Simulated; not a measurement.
Z-matrix (Å, degrees):
```
C
Al 1 1.955
H 1 1.092 2 113.3
H 1 1.096 2 110.6 3 121.5
H 1 1.096 2 110.5 3 -121.4
Ge 2 2.484 1 119.9 3 -179.2
H 2 1.593 1 120.7 3 0.8
C 6 1.969 2 114.3 1 -0.8
H 6 1.549 2 110.8 1 121.2
H 6 1.549 2 110.9 1 -122.8
H 8 1.091 6 110.3 2 -60.0
H 8 1.091 6 110.4 2 179.9
H 8 1.091 6 110.3 2 59.7
```

Total charge 0; spin multiplicity 1.

(1) List the ωB97M-V/def2-TZVPP orbital energies in eV. (Estimate.)

Answers

(1) The program gave: Occupied: -10865.74, -1532.01, -1361.62, -1209.34, -1209.34, -1209.33, -281.05, -280.71, -173.37, -122.62, -122.60, -122.58, -116.61, -76.29, -76.09, -76.06, -35.43, -35.41, -35.36, -35.34, -35.34, -22.06, -21.76, -17.15, -13.85, -13.78, -13.60, -13.50, -13.22, -11.15, -10.97, -10.34, -9.06. Lowest empty: 0.03, 1.45, 2.26, 2.68, 3.41, 3.79, 3.82, 4.13.

Wall-clock time of a run on this molecule (13 atoms): wB97M-V/def2-TZVPP single point, 15 s. It ran on 4 threads of Arm Neoverse V1. The host was shared, and the program was a development build.
